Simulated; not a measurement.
Spin polarisation of the 5f10 shell in Cf+. Start: [Rn] 5f(up 5, down 5) 7s(up 0.5, down 0.5); electrons of 5f are moved from spin down to spin up, other shells keep equal spins. All-electron calculation, non-relativistic Kohn-Sham, r2SCAN, spin-polarised, spherical densities, point nucleus; meta-GGA in the generalised Kohn-Sham scheme. Program: a radial shooting solver on a logarithmic mesh with Libxc functionals.

moment (Bohr magnetons)	E - E(0) (eV)	e(5f up) (eV)	e(5f down) (eV)	7s down minus up (eV)	6p down minus up (eV)	6s down minus up (eV)
0	0.000	-18.201	-18.201	0.000	0.000	0.000
1	-0.208	-18.606	-17.774	0.050	0.323	0.449
2	-0.832	-18.989	-17.325	0.100	0.648	0.899
3	-1.873	-19.350	-16.852	0.151	0.973	1.350
4	-3.331	-19.689	-16.356	0.202	1.300	1.802

At moment 4 the spin-polarisation energy is -3.331 eV and the 5f exchange splitting 3.333 eV, that is 0.833 eV per Bohr magneton; E = -I m^2/4 would give I = 0.833 eV.

Timing: 5 timed runs behind this took 0.29 to 0.31 s of wall time each (median 0.29 s), on one thread (processor not recorded).
